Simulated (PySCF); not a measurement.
Constitutional and geometric isomers with formula C2H5NSi. Gas-phase values, no solvent. One relaxed conformer stands for each flexible species; it need not be the lowest. Strings in code marks are SMILES.

The four lowest singlet excitations (Tamm–Dancoff). Method: M06-2X/def2-TZVP // B3LYP-D3(BJ)/def2-TZVP in PySCF. Excitations are Tamm–Dancoff values on a coarser integration grid. The basis has no diffuse functions, so Rydberg states are missing or too high.

```tsv
state	energy (eV)	wavelength (nm)	oscillator strength
S1	3.97	312	0.238
S2	4.71	263	0.057
S3	5.21	238	0.006
S4	5.34	232	0.005
```

Q: Name which member gives these states.
(A) `C[SiH]=C=N`
(B) `C=NC=[SiH2]` (C–N–C–Si torsion 180°)
(C) `C#C[SiH2]N`
(D) `C1=[SiH]CN1`

A: D, `C1=[SiH]CN1`
